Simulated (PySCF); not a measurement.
Species: methyl buta-2,3-dienoate, C5H6O2.
Cartesian coordinates in Å at the PBE0-D3(BJ)/def2-SVP level; atoms count from 1:
```xyz
13
C5H6O2 angstrom
C      3.1952    0.4957    0.0964
C      2.0144   -0.0221    0.2809
C      0.8231   -0.5465    0.4652
C     -0.3963    0.0637   -0.1153
O     -0.4468    1.0630   -0.7832
O     -1.4738   -0.6663    0.2096
C     -2.7084   -0.1841   -0.2849
H      3.5972    1.2443    0.7870
H      3.8113    0.2039   -0.7606
H      0.6971   -1.4578    1.0584
H     -3.4783   -0.8738    0.0803
H     -2.7090   -0.1615   -1.3851
H     -2.9062    0.8355    0.0783
```

All values: CAM-B3LYP/def2-SVPD (PySCF, non-relativistic), on one gas-phase PBE0-D3(BJ)/def2-SVP geometry that isn't relaxed in the solvent. The solvent is an IEF-PCM continuum (van der Waals radii × 1.2). The model holds no explicit solvent molecules, cavitation or dispersion.

Gas phase at CAM-B3LYP/def2-SVPD: HOMO -9.42 eV, LUMO -0.10 eV, dipole 1.51 D.

**Question.** What does the continuum do to the energy, the frontier levels and the dipole at CAM-B3LYP/def2-SVPD in tetrahydrofuran and dichloromethane?

**Answer.** 
| solvent | ε | E(solvent) − E(gas) (kcal/mol) | polarisation term (kcal/mol) | distortion of the solute (kcal/mol) | HOMO (eV) | LUMO (eV) | dipole (D) |
| --- | --- | --- | --- | --- | --- | --- | --- |
| tetrahydrofuran | 7.426 | -5.22 | -5.95 | 0.73 | -9.42 | -0.14 | 1.96 |
| dichloromethane | 8.93 | -5.43 | -6.23 | 0.80 | -9.42 | -0.14 | 1.98 |

Polarisation term: ½ Σ q·V over the induced surface charges. Distortion: the rise of the solute's own energy as its density leaves the gas-phase optimum. The atom shares or the degeneracy of the HOMO differ from the gas phase in tetrahydrofuran and dichloromethane, so that column needn't follow one orbital. From tetrahydrofuran to dichloromethane the lowering changes by a factor 1.04, Onsager's factor (ε − 1)/(2ε + 1) by 1.04 and ε itself by 1.2.

**Question.** Which radius a makes the point-dipole formula ΔE = −[(ε − 1)/(2ε + 1)]·μ²/a³ give the value in dichloromethane, with the gas-phase dipole?

**Answer.** μ = 0.596 au and |ΔE| = 0.00865 Eh give a = 1.37 Å; the farthest nucleus lies 3.89 Å from the centroid of the nuclei, so such a sphere wouldn't even hold the nuclei. The formula assumes a rigid point dipole at the centre of a sphere.

**Question.** Give the dipole vector in the frame of the coordinates (D, pointing from negative to positive charge), gas and dichloromethane.

**Answer.** Gas (0.28, -1.22, 0.85), solvent (0.46, -1.58, 1.10). Its length changes by +31 % and its direction by 3°.

**Question.** How does the static polarisability (CAM-B3LYP/def2-SVPD, frozen core, with the continuum's full static response) change?

**Answer.** 
| medium | isotropic (au) | principal values (au) | ⟨r²⟩ of the electrons (bohr²) |
| --- | --- | --- | --- |
| gas | 72.4 | 47.6, 58.2, 111.3 | 951.8 |
| tetrahydrofuran | 91.2 | 59.4, 74.2, 139.8 | 949.7 |
| dichloromethane | 92.0 | 60.1, 75.0, 141.0 | 949.6 |

The isotropic value in dichloromethane is 1.27 times the gas-phase one; no cavity-field correction is applied. ⟨r²⟩ is taken about the centre of nuclear charge.

Cost: about 60 s of CPU time on one thread; the machine was shared, so the figure is rough. This is the whole response run at CAM-B3LYP/def2-SVPD in dichloromethane, SCF included.
